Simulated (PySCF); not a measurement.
# How methods differ on the ionisation energy of Ds(84+)

Ds(84+) [Ar] 3d8 [3d3/2^4 3d5/2^4, M_J = 4] → Ds(85+) [Ar] 3d7 [3d3/2^4 3d5/2^3, M_J = 9/2], as a difference of total energies. Calculation: PySCF 2.14, in an uncontracted even-tempered set (14 s from 36 bohr⁻², ratio 2.8; 13 p from 47 bohr⁻², ratio 2.8; 8 d from 47 bohr⁻², ratio 2.8; 3 f from 160 bohr⁻², ratio 3); the two-component X2C-1e Hamiltonian. Correlated levels: [Ne] frozen; the 58 highest virtual spinors dropped. "Screened" scales the spin-orbit matrix elements by Boettger's factors to mimic the two-electron term; Breit and QED terms are absent.

```
                    method  ionisation energy (eV)
           GHF (spin-free)                 12331.3
          GMP2 (spin-free)                 12332.6
 GHF (screened spin-orbit)                 12152.1
GMP2 (screened spin-orbit)                 12153.3
```

Breit and QED terms and the two-electron picture change are absent.

The spin-free rows relax to the high-spin LS determinant and lack the spin-orbit shift.

The labels give the starting determinants; with spin-orbit coupling the two ends relaxed to ⟨J²⟩ = 20.00, ⟨L²⟩ = 13.85, ⟨S²⟩ = 2.06 and ⟨J²⟩ = 24.75, ⟨L²⟩ = 17.15, ⟨S²⟩ = 2.68.

For comparison: 12140 ± 200 eV (theoretical estimate listed by NIST; NIST Atomic Spectra Database, ionization energies).
